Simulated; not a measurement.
Steps of a relaxation of CH3ClOSSi (`S[Si@H]1O[C@@H]1Cl`) with RKS PBE-D4/def2-SVP.

```sh
$ dft run in.yaml --threads 4 --pin off --events-out ev --progress --plain --max-ram 10444MiB
```

```yaml
crystal:
  periodic: [false, false, false]
  atoms:
    - {symbol: S, position_ang: [-1.547400, -0.481100, 1.595400]}
    - {symbol: Si, position_ang: [-0.504500, 0.563300, 0.067200]}
    - {symbol: O, position_ang: [1.034100, 0.051900, 0.211500]}
    - {symbol: C, position_ang: [0.635400, -0.467700, -0.994000]}
    - {symbol: Cl, position_ang: [1.138800, 0.148000, -2.519500]}
    - {symbol: H, position_ang: [-0.614900, -0.403500, 2.495000]}
    - {symbol: H, position_ang: [-0.430800, 2.049600, 0.149900]}
    - {symbol: H, position_ang: [0.381500, -1.517500, -1.061200]}
basis:
  gaussian: {orbitals: def2-SVP}
hamiltonian: {xc: pbe, dispersion: d4}
relax: {f_tol: 0.03, max_steps: 200}
```

Positions (Å) and forces (eV/Å) along the path, 16 of 18 steps:

```xyz
8
step=1 energy=-34338.6820 eV
S    -1.547   -0.481    1.595   -2.228   -0.334   -0.991
Si   -0.504    0.563    0.067   -2.618    0.964    0.366
O     1.034    0.052    0.211    4.530   -0.890    0.582
C     0.635   -0.468   -0.994   -2.083    0.324   -0.098
Cl    1.139    0.148   -2.519    1.015    0.487   -0.938
H    -0.615   -0.404    2.495    1.517    0.245    1.197
H    -0.431    2.050    0.150   -0.351    0.153   -0.248
H     0.382   -1.518   -1.061    0.218   -0.948    0.129
8
step=2 energy=-34339.2324 eV
S    -1.666   -0.485    1.692   -0.077    0.181   -0.397
Si   -0.479    0.520    0.200   -0.666    0.235   -0.625
O     1.121   -0.017    0.136    1.555   -0.235    0.756
C     0.545   -0.446   -1.062   -0.973   -0.194    0.209
Cl    1.256    0.180   -2.540    0.128    0.252   -0.338
H    -0.605   -0.289    2.503    0.222   -0.053    0.460
H    -0.499    2.024    0.157   -0.192   -0.195    0.014
H     0.419   -1.545   -1.142    0.002    0.008   -0.078
8
step=3 energy=-34339.3148 eV
S    -1.639   -0.433    1.690    0.180    0.010    0.261
Si   -0.452    0.520    0.172    0.117    0.028   -0.067
O     1.170   -0.054    0.131    0.371   -0.066    0.023
C     0.549   -0.451   -1.083   -0.368   -0.144    0.457
Cl    1.257    0.218   -2.562   -0.013    0.128   -0.111
H    -0.674   -0.323    2.681   -0.269    0.026   -0.441
H    -0.538    2.015    0.106   -0.047   -0.113   -0.059
H     0.419   -1.550   -1.190    0.028    0.132   -0.063
8
step=4 energy=-34339.3282 eV
S    -1.632   -0.468    1.605   -0.026   -0.098    0.302
Si   -0.359    0.532    0.234   -0.062   -0.290   -0.320
O     1.258   -0.060    0.119    0.165    0.001    0.386
C     0.530   -0.466   -1.029    0.097    0.239   -0.515
Cl    1.148    0.239   -2.574   -0.128   -0.062    0.137
H    -0.740   -0.267    2.620   -0.100   -0.014    0.070
H    -0.538    1.988    0.129    0.072    0.346   -0.049
H     0.426   -1.556   -1.160   -0.019   -0.122   -0.011
8
step=5 energy=-34339.3560 eV
S    -1.636   -0.465    1.656    0.060    0.008    0.063
Si   -0.390    0.503    0.207   -0.001   -0.098   -0.008
O     1.235   -0.086    0.135    0.045    0.010   -0.002
C     0.548   -0.464   -1.056   -0.073   -0.018   -0.007
Cl    1.168    0.270   -2.567   -0.014    0.013    0.042
H    -0.742   -0.241    2.669   -0.073    0.009   -0.059
H    -0.525    1.981    0.103    0.025    0.053   -0.016
H     0.434   -1.556   -1.203    0.031    0.022   -0.013
8
step=6 energy=-34339.3592 eV
S    -1.631   -0.481    1.660    0.039   -0.004    0.029
Si   -0.386    0.486    0.211    0.001   -0.055   -0.001
O     1.239   -0.099    0.130    0.033    0.012   -0.023
C     0.548   -0.467   -1.063   -0.033   -0.023    0.004
Cl    1.161    0.288   -2.567   -0.020    0.005    0.044
H    -0.764   -0.193    2.678   -0.055    0.010   -0.019
H    -0.517    1.966    0.115    0.017    0.049   -0.010
H     0.442   -1.557   -1.220    0.018    0.005   -0.025
8
step=7 energy=-34339.3663 eV
S    -1.604   -0.541    1.661    0.288    0.151    0.394
Si   -0.357    0.440    0.230    0.020    0.016    0.014
O     1.271   -0.133    0.102   -0.010    0.009   -0.046
C     0.551   -0.477   -1.082    0.057    0.003   -0.004
Cl    1.114    0.340   -2.579   -0.027   -0.030    0.049
H    -0.874   -0.046    2.734   -0.308   -0.155   -0.386
H    -0.479    1.923    0.152   -0.005    0.026    0.020
H     0.471   -1.563   -1.272   -0.014   -0.021   -0.040
8
step=9 energy=-34339.3915 eV
S    -1.504   -0.643    1.639    0.028    0.032    0.151
Si   -0.267    0.419    0.273    0.076   -0.008   -0.048
O     1.360   -0.120    0.032    0.026   -0.043    0.039
C     0.562   -0.491   -1.092   -0.059    0.103   -0.005
Cl    0.967    0.339   -2.628    0.065    0.002   -0.080
H    -1.138    0.111    2.720   -0.063   -0.022   -0.046
H    -0.388    1.908    0.280   -0.049   -0.057   -0.001
H     0.501   -1.580   -1.279   -0.024   -0.007   -0.010
8
step=10 energy=-34339.4054 eV
S    -1.422   -0.691    1.706    0.026    0.012   -0.003
Si   -0.226    0.380    0.300    0.019    0.037   -0.011
O     1.394   -0.153    0.006   -0.046   -0.030    0.040
C     0.561   -0.488   -1.110    0.009    0.015   -0.073
Cl    0.960    0.374   -2.636   -0.002   -0.011   -0.004
H    -1.273    0.225    2.706    0.000    0.029   -0.008
H    -0.387    1.865    0.302   -0.025   -0.053    0.051
H     0.486   -1.570   -1.330    0.019    0.000    0.008
8
step=11 energy=-34339.4052 eV rejected
S    -1.421   -0.682    1.717   -0.002   -0.075   -0.026
Si   -0.227    0.368    0.295   -0.032    0.000    0.027
O     1.388   -0.172    0.011    0.105    0.084   -0.014
C     0.571   -0.488   -1.123   -0.164   -0.104    0.128
Cl    0.950    0.388   -2.636    0.090    0.035   -0.067
H    -1.278    0.251    2.700    0.011    0.059    0.002
H    -0.395    1.849    0.320    0.007   -0.006    0.007
H     0.503   -1.571   -1.340   -0.016    0.007   -0.057
8
step=12 energy=-34339.4070 eV
S    -1.418   -0.691    1.710    0.014    0.007    0.014
Si   -0.227    0.377    0.299    0.015    0.005   -0.010
O     1.391   -0.158    0.007   -0.012   -0.003    0.020
C     0.562   -0.487   -1.115   -0.009   -0.003   -0.023
Cl    0.962    0.375   -2.638    0.008   -0.001   -0.009
H    -1.274    0.236    2.701   -0.004    0.017   -0.017
H    -0.392    1.860    0.314   -0.016   -0.024    0.032
H     0.489   -1.570   -1.333    0.004    0.001   -0.007
8
step=13 energy=-34339.4095 eV
S    -1.373   -0.708    1.742   -0.007   -0.017    0.031
Si   -0.210    0.358    0.308   -0.008    0.032   -0.003
O     1.402   -0.170   -0.004    0.011   -0.023   -0.004
C     0.562   -0.489   -1.125   -0.002    0.210    0.038
Cl    0.953    0.385   -2.643    0.003    0.002    0.003
H    -1.337    0.293    2.669    0.003    0.007   -0.025
H    -0.391    1.837    0.350   -0.002   -0.005    0.006
H     0.487   -1.563   -1.352    0.002   -0.205   -0.045
8
step=15 energy=-34339.4111 eV
S    -1.351   -0.718    1.765    0.016    0.027   -0.005
Si   -0.205    0.350    0.315    0.021   -0.048   -0.002
O     1.405   -0.183   -0.009   -0.023    0.031    0.021
C     0.557   -0.490   -1.128    0.033    0.003   -0.002
Cl    0.945    0.398   -2.640    0.001    0.016   -0.012
H    -1.366    0.324    2.644   -0.008   -0.001   -0.001
H    -0.387    1.829    0.365   -0.006   -0.004    0.005
H     0.494   -1.568   -1.367   -0.034   -0.023   -0.006
8
step=16 energy=-34339.4119 eV
S    -1.328   -0.722    1.789    0.010   -0.002   -0.007
Si   -0.198    0.336    0.319    0.003    0.012    0.021
O     1.410   -0.192   -0.012   -0.030    0.001   -0.009
C     0.559   -0.490   -1.133    0.026   -0.014   -0.007
Cl    0.947    0.411   -2.638   -0.007    0.002    0.004
H    -1.393    0.352    2.628   -0.005    0.001   -0.005
H    -0.392    1.814    0.373    0.005   -0.002    0.000
H     0.488   -1.566   -1.382   -0.002    0.002    0.003
8
step=17 energy=-34339.4120 eV
S    -1.300   -0.731    1.807   -0.002    0.088    0.060
Si   -0.187    0.330    0.326   -0.009    0.005    0.001
O     1.417   -0.199   -0.017    0.000   -0.008   -0.008
C     0.559   -0.491   -1.136   -0.007   -0.009   -0.005
Cl    0.935    0.419   -2.637    0.002   -0.003    0.005
H    -1.432    0.374    2.603    0.004   -0.087   -0.057
H    -0.384    1.807    0.387    0.003    0.001    0.000
H     0.484   -1.566   -1.389    0.009    0.013    0.004
8
step=18 energy=-34339.4122 eV
S    -1.299   -0.729    1.806   -0.003    0.027    0.025
Si   -0.188    0.332    0.325    0.003    0.006    0.006
O     1.416   -0.198   -0.018   -0.004   -0.002    0.001
C     0.558   -0.491   -1.136    0.001   -0.004   -0.006
Cl    0.936    0.416   -2.639   -0.001    0.000    0.001
H    -1.434    0.369    2.607    0.005   -0.030   -0.028
H    -0.382    1.809    0.385   -0.002    0.000    0.000
H     0.484   -1.566   -1.387    0.000    0.003    0.001
```

It took 21 s on 4 threads of an Arm Neoverse V2 on a shared host, with 0.18 GiB of host memory at the peak.
